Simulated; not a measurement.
A set of 12 reactions (redistribution), with CCSD(T)/CBS values in kJ/mol:

```json
{"reaction": "`C=C=[N][SbH2]` + `N[CH]([AlH2])[SiH3]` → `N[CH]([SiH3])[SbH2]` + `C=C=[N][AlH2]`", "ΔE": "-98.1"}
{"reaction": "`CBB(C)F` + `C[SiH](F)[SiH2]F` → `CB(F)[SiH2]F` + `CB[SiH](C)F`", "ΔE": "10.6"}
{"reaction": "`O[Si]1(Cl)CO1` + `F[Si@H]1N[C@@H]1[SiH3]` → `O[Si]1(F)CO1` + `[SiH3][C@@H]1N[Si@H]1Cl`", "ΔE": "-6.5"}
{"reaction": "`[SiH3]N[SiH2]O[SiH3]` + `CC[SiH](Cl)Cl` → `CC[SiH2]O[SiH3]` + `[SiH3]N[SiH](Cl)Cl`", "ΔE": "10.5"}
{"reaction": "`O=[C](S)[SbH2]` + `[CH3][AlH][OH]` → `[OH][SbH2]` + `[CH3][AlH][C](=O)S`", "ΔE": "136.3"}
{"reaction": "`[OH][Al]([Cl])[O][SiH3]` + `CC1(Cl)C[SiH2]1` → `[SiH3]C1(Cl)C[SiH2]1` + `C[O][Al]([OH])[Cl]`", "ΔE": "171.6"}
{"reaction": "`O[SiH2][SiH2]F` + `[OH][GeH2][SeH]` → `O[SiH2][SiH2][SeH]` + `[OH][GeH2][F]`", "ΔE": "43.7"}
{"reaction": "`F[SiH2]OC[SiH3]` + `[CH3][AlH][CH]=O` → `[CH3][AlH][SiH2]F` + `O=COC[SiH3]`", "ΔE": "56.9"}
{"reaction": "`C[CH2][Mg][CH2]C` + `C[CH2][Ge][NH2]` → `C[CH2][Mg][NH2]` + `C[CH2][Ge][CH2]C`", "ΔE": "6.1"}
{"reaction": "`F[Si](F)(Cl)Br` + `O[SiH](O)O[SiH](O)Cl` → `O[SiH](Cl)O[Si](F)(F)Cl` + `O[SiH](O)Br`", "ΔE": "-6.9"}
{"reaction": "`C[SiH](S)CF` + `[O]=[W](=[S])([Cl])[Cl]` → `FC[SiH](S)Cl` + `[CH3][W](=[O])(=[S])[Cl]`", "ΔE": "32.4"}
{"reaction": "`C[SiH](S)CF` + `[OH][In]([OH])[F]` → `C[SiH](O)CF` + `[OH][In]([F])[SH]`", "ΔE": "-103.0"}
```

Computed with an electronic-structure code on PBE0-D4/def2-TZVP structures; ΔE is electronic, products minus reactants. CCSD(T)/CBS adds triple-zeta CCSD(T) − MP2 to the extrapolated MP2 energy (def2 sets, frozen cores). This one scheme is used for every species. DFT in def2-TZVPP. B3LYP here is the variant with VWN-RPA as its local correlation; programs differ in this. def2 core potentials past Kr. For Br, Ge, In, Mg, Sb, Se, W outer-core shells are correlated without core-valence functions, which leaves a few kJ/mol of doubt a bond. Scalar relativity is left out up to krypton. Each species was taken in one conformer, which may not be the lowest.

Give the mean, mean absolute and largest difference (level minus CCSD(T)/CBS, kJ/mol) for: r2SCAN-D4, PBE0-D4, ωB97M-V, B2PLYP, r2SCAN, B3LYP, HF/def2-TZVPP, MP2/def2-TZVPP, SCS-MP2/def2-TZVPP, CCSD/def2-TZVPP, HF/def2-QZVPP, MP2/def2-QZVPP, HF/CBS(def2), CCSD/CBS(def2). (Best estimate.)

The program gave:
```json
{"level": "r2SCAN-D4", "mean": "-1.4", "mean absolute": "4.3", "largest": "-22.3"}
{"level": "PBE0-D4", "mean": "-2.7", "mean absolute": "5.2", "largest": "-28.6"}
{"level": "ωB97M-V", "mean": "-0.5", "mean absolute": "2.2", "largest": "5.8"}
{"level": "B2PLYP", "mean": "1.2", "mean absolute": "2.7", "largest": "8.4"}
{"level": "r2SCAN", "mean": "-1.2", "mean absolute": "4.4", "largest": "-22.4"}
{"level": "B3LYP", "mean": "0.4", "mean absolute": "4.3", "largest": "10.1"}
{"level": "HF/def2-TZVPP", "mean": "-0.6", "mean absolute": "7.1", "largest": "-21.3"}
{"level": "MP2/def2-TZVPP", "mean": "2.0", "mean absolute": "3.7", "largest": "13.6"}
{"level": "SCS-MP2/def2-TZVPP", "mean": "1.8", "mean absolute": "2.8", "largest": "9.8"}
{"level": "CCSD/def2-TZVPP", "mean": "-0.6", "mean absolute": "2.1", "largest": "-5.9"}
{"level": "HF/def2-QZVPP", "mean": "-0.3", "mean absolute": "7.7", "largest": "-21.0"}
{"level": "MP2/def2-QZVPP", "mean": "2.3", "mean absolute": "3.6", "largest": "12.9"}
{"level": "HF/CBS(def2)", "mean": "-0.3", "mean absolute": "7.8", "largest": "-20.9"}
{"level": "CCSD/CBS(def2)", "mean": "-0.3", "mean absolute": "2.0", "largest": "-5.1"}
```

The largest T1 diagnostic in the set is 0.023, for `[CH3][W](=[O])(=[S])[Cl]` (customary mark 0.02).

CCSD(T)/CBS is a level of theory with its own doubt, and the functionals carry their triple-zeta basis error, so these figures describe this set and don't rank the functionals.

Wall-clock times of runs on species here (5 to 15 atoms): PBE0-D4/def2-TZVPP single point (47 runs), 1 to 20 s each on 2 to 4 threads, plus one NVIDIA H100 GPU for 6 of the runs; B97M-V/def2-TZVPP single point (28 runs), 3.7 to 25 s each on 2 to 4 threads, plus one NVIDIA H100 GPU for 2 of the runs; CCSD(T)/def2-QZVPP single point (3 runs), 3.1 to 28 s each on one NVIDIA H100 GPU, with 2 threads; MP2/def2-QZVPP single point (44 runs), 4.4 to 44 s each on 2 to 4 threads, plus one NVIDIA H100 GPU for 7 of the runs; PBE0-D4/def2-TZVP relaxation (47 runs), 8.5 s to 4 min each on 2 to 4 threads, plus one NVIDIA H100 GPU for 6 of the runs; PBE0-D4/def2-TZVP vibrational analysis (27 runs), 27 s to 3.5 min each on 2 to 4 threads, plus one NVIDIA H100 GPU for 2 of the runs. They ran on various AMD EPYC, Arm Neoverse and Intel Xeon processors (where recorded). Some hosts and some GPUs were shared, and the program was a development build.
